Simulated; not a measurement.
`[SH][GeH]([Cl])[Cl]`. Charge 0, multiplicity 1.

```csv
atom,x (Å),y (Å),z (Å)
S1,-0.102,1.342,-1.187
Ge2,0.235,-0.229,0.312
Cl3,2.295,-0.754,0.133
Cl4,-0.953,-1.959,-0.115
H5,-1.413,1.424,-0.900
H6,-0.061,0.178,1.757
```

**Question.** List the harmonic frequencies (cm⁻¹, unscaled) at PBE0-D4/def2-TZVP. (An estimate is asked.)

**Answer.** Computed: 103, 131, 166, 173, 406, 437, 444, 676, 715, 770, 2184, 2703.

**Question.** Is this a minimum?

**Answer.** Yes, all 12 modes are real.

**Question.** Give the ideal-gas thermochemistry at 298.15 K and 1 bar (rigid rotor, harmonic oscillator; point group C1, symmetry number 1).

**Answer.** Zero-point energy 53.3 kJ/mol; H(298) − E = 73.1 kJ/mol; entropy 354.1 J/(mol·K), of which translation 173.5, rotation 119.3, vibration 61.3; G(298) − E = -32.4 kJ/mol.

Wall-clock times of runs on this molecule (6 atoms): PBE0-D4/def2-TZVP relaxation, 20 s; PBE0-D4/def2-TZVP vibrational analysis, 88 s. They ran on one NVIDIA H100 GPU, with 2 threads of AMD EPYC 7R13. The hosts and some GPUs were shared, and the program was a development build.
